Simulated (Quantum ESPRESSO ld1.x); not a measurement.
Results of a calculation; reference values are marked as such.
Species: the curium ion Cm2+. Configuration: [Rn] 5f8 (the NIST ground configuration). Code: ld1.x of Quantum ESPRESSO 7.5. Model: scalar-relativistic Kohn-Sham, PBEsol, spin-unpolarised, spherical densities, point nucleus.

Unscreened Slater integrals over Kohn-Sham orbitals (hartree).

| integral | value |
|---|---|
| F0(5f,5f) | 0.72341 |
| F2(5f,5f) | 0.35206 |
| F4(5f,5f) | 0.22746 |
| F6(5f,5f) | 0.16613 |
| F0(5f,6p) | 0.59045 |
| F2(5f,6p) | 0.26368 |
| G2(5f,6p) | 0.18227 |
| G4(5f,6p) | 0.13242 |
| F0(5f,6s) | 0.68359 |
| G3(5f,6s) | 0.21915 |
| F0(5f,5d) | 0.86369 |
| F2(5f,5d) | 0.40075 |
| F4(5f,5d) | 0.25612 |
| G1(5f,5d) | 0.47183 |
| G3(5f,5d) | 0.29075 |
| G5(5f,5d) | 0.20723 |
| F0(5f,5p) | 0.89908 |
| F2(5f,5p) | 0.38311 |
| G2(5f,5p) | 0.30514 |
| G4(5f,5p) | 0.20771 |
| F0(6p,6p) | 0.52990 |
| F2(6p,6p) | 0.28937 |
| F0(6p,6s) | 0.58259 |
| G1(6p,6s) | 0.35719 |
| F0(6p,5d) | 0.64997 |
| F2(6p,5d) | 0.21047 |
| G1(6p,5d) | 0.060076 |
| G3(6p,5d) | 0.057382 |
| F0(6p,5p) | 0.66220 |
| F2(6p,5p) | 0.18113 |
| G0(6p,5p) | 0.030049 |
| G2(6p,5p) | 0.041084 |
| F0(6s,6s) | 0.66325 |
| F0(6s,5d) | 0.78265 |
| G2(6s,5d) | 0.13407 |
| F0(6s,5p) | 0.80359 |
| G1(6s,5p) | 0.070431 |
| F0(5d,5d) | 1.1140 |
| F2(5d,5d) | 0.58930 |
| F4(5d,5d) | 0.40173 |
| F0(5d,5p) | 1.1925 |
| F2(5d,5p) | 0.62319 |
| G1(5d,5p) | 0.77899 |
| G3(5d,5p) | 0.49150 |
| F0(5p,5p) | 1.2948 |
| F2(5p,5p) | 0.69736 |

Derived for the open shells (J is the average intra-shell exchange parameter used in DFT+U). 5f: F4/F2 = 0.646, F6/F2 = 0.472, J = (286 F2 + 195 F4 + 250 F6)/6435 = 0.02899 hartree.

Timing: the run behind this took 0.87 s (wall time) on one thread (processor not recorded).
